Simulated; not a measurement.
Born–Oppenheimer molecular dynamics of ClF2H3OSi (8 atoms, charge 0, multiplicity 1). It starts at the highest image of a converged band. Of that band: Neighbouring images differ by up to 2.4 eV, so the band resolves the path poorly. A vibrational analysis at the climbing image gives one clearly imaginary mode, 1871i cm⁻¹: a first-order saddle point.

All numbers below come from RHF/def2-SVP.

```yaml
ensemble: NVE (velocity Verlet)
time_step: 0.5 fs
steps_asked: 200
starting_velocities_drawn_for: 300 K
seed: 9246
```

First frame:

```xyz
8
Properties=species:S:1:pos:R:3
Si -0.027 0.251 0.033
O -0.200 0.260 1.789
H -0.374 -0.430 2.423
F 1.370 -0.279 -0.529
Cl -1.150 1.455 -1.185
F -0.868 -1.119 -0.113
H 0.774 1.604 0.648
H 0.490 1.154 1.591
```

Q: What does the run give?

A: All steps were run.

```json
{"steps done": "200", "time covered": "100 fs", "mean temperature over the second half": "3018 K", "spread of the potential energy over the second half": "20.3 meV per atom", "mean potential energy of the second half above the start": "-263.6 meV per atom"}
```

The conserved energy stayed within 0.59 meV per atom of its start (net change 0.066 meV per atom), so the integration is sound. The kinetic energy rose, since the run started high on the potential surface and went downhill. It ends in pieces (ClF2HOSi + H2), so much of that is their flight and rotation, not heat. A run of 0.1 ps of so small a system gives no equilibrium averages. The orbitals stay closed-shell, which can raise the energy where a bond breaks towards radicals; this wasn't checked here.

Q: What happens to the structure?

A: Between its relaxed ends the band would form Si1–H7, O2–H8 and break Si1–O2, H7–H8. These pairs go: Si1–H7 1.69 → 11.80 Å, O2–H8 1.15 → 13.20 Å, Si1–O2 1.76 → 1.64 Å, H7–H8 1.08 → 0.82 Å. In the last frame they stand as before the step (other bonds may differ from the relaxed reactants and products). It ends as ClF2HOSi + H2. Pairs count as bonded within 1.25 times the sum of covalent radii (0.12 Å more for H–H). This is one draw of velocities; another would differ in detail.

Q: How do temperature and energy run in time?

A: 
| time (fs) | T (K) | potential energy less start (eV) | conserved less start (meV/atom) |
| --- | --- | --- | --- |
| 0 | 300 | 0.000 | 0.00 |
| 5 | 353 | -0.040 | 0.12 |
| 10 | 1248 | -0.734 | 0.14 |
| 15 | 2615 | -1.799 | -0.42 |
| 20 | 3019 | -2.108 | 0.06 |
| 25 | 2915 | -2.030 | -0.23 |
| 30 | 3370 | -2.385 | -0.50 |
| 35 | 3427 | -2.424 | 0.18 |
| 40 | 3187 | -2.243 | -0.48 |
| 45 | 2884 | -2.007 | -0.32 |
| 50 | 2886 | -2.004 | 0.18 |
| 55 | 2914 | -2.031 | -0.47 |
| 60 | 2589 | -1.775 | 0.05 |
| 65 | 2892 | -2.010 | 0.02 |
| 70 | 2944 | -2.052 | -0.20 |
| 75 | 3007 | -2.097 | 0.35 |
| 80 | 3321 | -2.344 | -0.16 |
| 85 | 3252 | -2.290 | -0.06 |
| 90 | 2980 | -2.076 | 0.36 |
| 95 | 3324 | -2.348 | -0.40 |
| 100 | 2770 | -1.915 | 0.07 |

Run time: 4.7 min on 1 thread of Intel(R) Xeon(R) Platinum 8488C (Sapphire Rapids) (shared host), peak memory 0.19 GiB.
